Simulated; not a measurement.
Bi, 83 electrons, occupied as [Hg] 6p3 (the NIST ground configuration). Calculated with a radial shooting solver on a logarithmic mesh with Libxc functionals: scalar-relativistic Kohn-Sham, r2SCAN, spin-polarised, spherical densities, finite nucleus; open shells are filled with parallel spins first (spin-orbit coupling, left out, can overturn this in heavy ions); meta-GGA in the generalised Kohn-Sham scheme; Fermi nuclear charge, rms radius 5.5211 fm.

Radial electron density D(r) = 4 pi r^2 rho(r):

| r (bohr) | D(r) (e/bohr) | spin D(r) |
|---|---|---|
| 0.0008216 | 9.884 | -0.0000995 |
| 0.0009642 | 12.46 | -0.000124 |
| 0.001122 | 15.46 | -0.000153 |
| 0.001307 | 19.11 | -0.000186 |
| 0.001521 | 23.48 | -0.000225 |
| 0.001785 | 28.98 | -0.000270 |
| 0.002078 | 35.14 | -0.000317 |
| 0.002419 | 42.27 | -0.000365 |
| 0.002817 | 50.36 | -0.000408 |
| 0.003305 | 59.83 | -0.000439 |
| 0.003848 | 69.56 | -0.000440 |
| 0.00448 | 79.69 | -0.000391 |
| 0.005215 | 89.76 | -0.000262 |
| 0.00612 | 99.62 | 0.0000133 |
| 0.007124 | 107.5 | 0.000471 |
| 0.008294 | 113.3 | 0.00121 |
| 0.009656 | 116.2 | 0.00232 |
| 0.01133 | 116.0 | 0.00403 |
| 0.01319 | 113.0 | 0.00628 |
| 0.01536 | 108.5 | 0.00921 |
| 0.01788 | 104.4 | 0.0128 |
| 0.02081 | 103.1 | 0.0168 |
| 0.02442 | 107.2 | 0.0208 |
| 0.02843 | 117.1 | 0.0237 |
| 0.0331 | 131.5 | 0.0243 |
| 0.03853 | 146.5 | 0.0216 |
| 0.04522 | 156.8 | 0.0146 |
| 0.05264 | 156.8 | 0.00514 |
| 0.06129 | 147.0 | -0.00368 |
| 0.07135 | 133.0 | -0.00687 |
| 0.08372 | 123.9 | 0.000528 |
| 0.09747 | 127.1 | 0.0172 |
| 0.1135 | 139.3 | 0.0345 |
| 0.1321 | 148.5 | 0.0395 |
| 0.155 | 141.5 | 0.0244 |
| 0.1805 | 118.7 | 0.00233 |
| 0.2101 | 94.18 | -0.00187 |
| 0.2446 | 84.06 | 0.0259 |
| 0.287 | 91.31 | 0.0660 |
| 0.3341 | 100.2 | 0.0693 |
| 0.389 | 95.59 | 0.0276 |
| 0.4528 | 76.10 | -0.00790 |
| 0.5272 | 52.89 | 0.0282 |
| 0.6186 | 36.13 | 0.138 |
| 0.7202 | 29.32 | 0.210 |
| 0.8384 | 26.41 | 0.159 |
| 0.9761 | 22.78 | 0.00988 |
| 1.145 | 17.30 | -0.0872 |
| 1.333 | 12.02 | 0.0283 |
| 1.552 | 7.983 | 0.369 |
| 1.807 | 5.385 | 0.812 |
| 2.121 | 3.727 | 1.18 |
| 2.469 | 2.672 | 1.31 |
| 2.874 | 1.856 | 1.19 |
| 3.346 | 1.196 | 0.913 |
| 3.927 | 0.6697 | 0.573 |
| 4.571 | 0.3354 | 0.307 |
| 5.322 | 0.1425 | 0.136 |
| 6.195 | 0.04998 | 0.0488 |
| 7.27 | 0.01318 | 0.0130 |
| 8.464 | 0.002906 | 0.00289 |
| 9.853 | 0.0004889 | 0.000488 |

D(r) has 4 maxima, at r = 0.0104, 0.0486, 0.135, 0.345 bohr, and minima at 0.0203, 0.0871, 0.245 bohr, inside which lie 1.88, 11.01, 29.95 electrons.

Time and hardware: the calculation behind this took 0.27 s (wall time) on one thread (processor not recorded).
